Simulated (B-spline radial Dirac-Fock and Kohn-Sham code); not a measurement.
# Rn: photoemission with 166 eV photons

System: the free radon atom in the configuration [Xe] 4f14 5d10 6s2 6p6.

These are calculated numbers from a radial atomic solver; the model is independent-particle photoionisation in a Dirac-Hartree-Slater potential with a Latter tail, all multipoles, thresholds from Dirac-Fock ΔSCF. The asymmetry parameter β is from the dipole term alone. Kinetic energies are from the vacuum level.

The last column is dσ/dΩ = σ/(4π) · [1 − (β/2) P₂(cos θ)] at θ = 0° from the beam of unpolarised light.

```
subshell  electrons  binding (eV)  kinetic (eV)  σ (kb)      β  dσ/dΩ (kb/sr)
   5p3/2          4         135.8         30.22     436   0.27           30.0
   5d3/2          4         55.49         110.5     295   1.92          0.943
   5d5/2          6         51.03         115.0     328   1.81           2.44
      6s          2         28.00         138.0    27.1   1.06           1.01
   6p1/2          2         13.75         152.3    26.5   0.38           1.71
   6p3/2          4          9.83         156.2    47.1  -0.23           4.17
```

Branching ratios of the spin-orbit partners (statistical value in brackets): 5d 1.11 (1.50), 6p 1.78 (2.00).

At such low photon energies correlation between channels can change these cross sections by tens of per cent.

Run: 9.1 s of CPU time on 1 thread of Intel(R) Xeon(R) Platinum 8375C CPU @ 2.90GHz (shared host), peak memory 0.50 GiB.
